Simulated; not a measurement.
Q: Coulomb parameter of the 3d shell of neutral cobalt in the model configuration [Ar] 3d8 4s1, as a second difference U = [E(n + 0.25) + E(n - 0.25) - 2 E(n)] / (0.25)^2 with all orbitals relaxed. "Bare": the charge of the atom changes with n. "Screened": the 4s shell takes up the change at fixed total charge, which measures U(3d,3d) + U(4s,4s) - 2 U(3d,4s). All-electron calculation, Dirac Kohn-Sham, BLYP, spin-unpolarised, spherical densities, finite nucleus; open shells are shared between the two j in proportion to 2j + 1; Fermi nuclear charge, rms radius 3.7875 fm. Program: a radial shooting solver on a logarithmic mesh with Libxc functionals. Estimate both.

A: U(bare) = 10.373 eV, U(screened by 4s) = 2.287 eV. The step up makes a negative ion, whose loosely bound charge lowers the bare value.

Time and hardware: 5 timed runs behind this took 0.1 to 0.12 s of wall time each (median 0.1 s), on one thread of AMD EPYC 7R43. The hosts were shared, so the times are rough.
